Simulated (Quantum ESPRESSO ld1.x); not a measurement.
Species: Cf54+. Configuration: [Kr] 4d8 (the NIST ground configuration). Method: scalar-relativistic Kohn-Sham, revPBE, spin-unpolarised, spherical densities, point nucleus; computed with ld1.x of Quantum ESPRESSO 7.5.

Radial electron density D(r) = 4 pi r^2 rho(r):

r (bohr),D(r) (e/bohr)
0.0007519,22.28
0.0008545,26.09
0.0009635,30.18
0.001095,35.13
0.001245,40.75
0.001415,47.07
0.001608,54.11
0.001827,61.88
0.002077,70.34
0.00236,79.40
0.002683,88.94
0.003025,98.13
0.003438,107.9
0.003907,117.4
0.004441,126.2
0.005047,133.8
0.005736,139.6
0.006519,143.4
0.00741,144.9
0.008422,143.8
0.009495,140.9
0.01079,136.2
0.01227,131.2
0.01394,127.1
0.01584,125.8
0.01801,128.7
0.02047,136.7
0.02326,149.5
0.02644,165.3
0.02981,180.0
0.03388,191.9
0.0385,196.4
0.04376,191.7
0.04974,179.7
0.05653,165.3
0.06425,155.3
0.07302,155.0
0.083,164.5
0.09358,176.5
0.1064,182.3
0.1209,172.3
0.1374,145.8
0.1561,112.2
0.1775,86.01
0.2017,76.07
0.2292,79.40
0.2605,83.75
0.2938,78.62
0.3339,61.37
0.3795,38.71
0.4313,19.38
0.4902,7.563
0.5571,2.253
0.6332,0.4970
0.7197,0.07829
0.8179,0.008454
0.9222,0.0007147

D(r) has 4 maxima, at r = 0.00747, 0.0385, 0.106, 0.263 bohr, and minima at 0.0156, 0.0685, 0.205 bohr, inside which lie 1.82, 10.79, 29.10 electrons.

The calculation behind this needed 0.86 s of wall time on one thread of Intel Xeon at 2.6 GHz. The host was shared with other jobs.
